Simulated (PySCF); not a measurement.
Compound: C5H4F3O3P.
Numbering: `[O:1]=[P@@:2]([OH:3])([c:4]1[cH:5][cH:6][cH:7][o:8]1)[C:9]([F:10])([F:11])[F:12]`

Structure used (GFN2-xTB), in Å, numbered top down from 1:
```xyz
16
C5H4F3O3P angstrom
O     -1.6536    0.9526    1.7687
P     -1.2722    0.4796    0.4446
O     -1.8937    1.3193   -0.7614
C      0.4743    0.3214    0.0894
C      1.5669    0.4795    0.8998
C      2.6871    0.2103    0.0868
C      2.1898   -0.0943   -1.1472
O      0.8577   -0.0326   -1.1547
C     -1.9634   -1.2363    0.0495
F     -1.6901   -1.6658   -1.1829
F     -1.4829   -2.1489    0.8986
F     -3.2930   -1.2172    0.1791
H     -2.4734    2.0101   -0.4285
H      1.5476    0.7549    1.9339
H      3.7164    0.2381    0.3786
H      2.6749   -0.3618   -2.0657
```

NICS = −σ at a ghost point: NICS(0) at the centroid of the ring atoms, NICS(1) 1 Å to either side along the normal of their mean plane, zz for the tensor component along that normal. Level: GIAO PBE0/pcSseg-1 (PySCF, non-relativistic, gas phase) on the GFN2-xTB geometry, one conformer.

Ring bond lengths (Å), with Mayer bond orders in brackets: C4–C5 1.369 (1.54), C5–C6 1.410 (1.29), C6–C7 1.365 (1.57), C7–O8 1.334 (1.12), O8–C4 1.349 (1.02).

Q: What do the NICS probes read (ppm)?

A: 
| ring | type | NICS(0) | NICS(1), two faces | NICS(1)zz, two faces | rms pucker (Å) | centre to ring atoms, mean (Å) |
| --- | --- | --- | --- | --- | --- | --- |
| C4–C5–C6–C7–O8 | 5-membered ring with O; formal bonds all aromatic | -12.4 | -10.9 / -10.9 | -27.4 / -27.7 | 0.00 | 1.16 |

Q: What can be read from them?

A: 
- C4–C5–C6–C7–O8: mean NICS(1)zz -27.6 ppm, shielded, aromatic by this magnetic criterion (flat ring, no four-coordinate atom).

Q: How equal are the bonds by HOMA? HOMA takes Krygowski's 1993 parameters.

A: 
- C4–C5–C6–C7–O8: HOMA 0.56; the largest term is that of O8–C4, α(R − Ropt)² = 1.11.

Q: Give the inner angles of the rings and the Hirshfeld charges of the ring atoms.

A: 
- C4–C5–C6–C7–O8: C4 110.4° (-0.018 e), C5 105.7° (-0.056 e), C6 105.9° (-0.077 e), C7 111.0° (+0.034 e), O8 106.9° (-0.050 e); sum 540.0° against 540° for a flat convex ring.

Q: What are the shieldings of the ring atoms and their hydrogens in the same run (means over atoms taken as equivalent)?

A: 
| atoms | environment | σ isotropic (ppm) |
| --- | --- | --- |
| C4 | substituted aromatic carbon | 39.2 |
| C5 | aromatic CH carbon | 54.7 |
| C6 | aromatic CH carbon | 69.0 |
| C7 | aromatic CH next to a ring oxygen | 31.6 |
| O8 | furan-type oxygen | 26.3 |
| H14 | aromatic hydrogen | 24.01 |
| H15 | aromatic hydrogen | 24.85 |
| H16 | aromatic hydrogen | 23.82 |

The run took about 2.4 min of CPU time (grids of density and orbitals included) (one thread, shared machine). This is the whole shielding run at PBE0/pcSseg-1, SCF included.
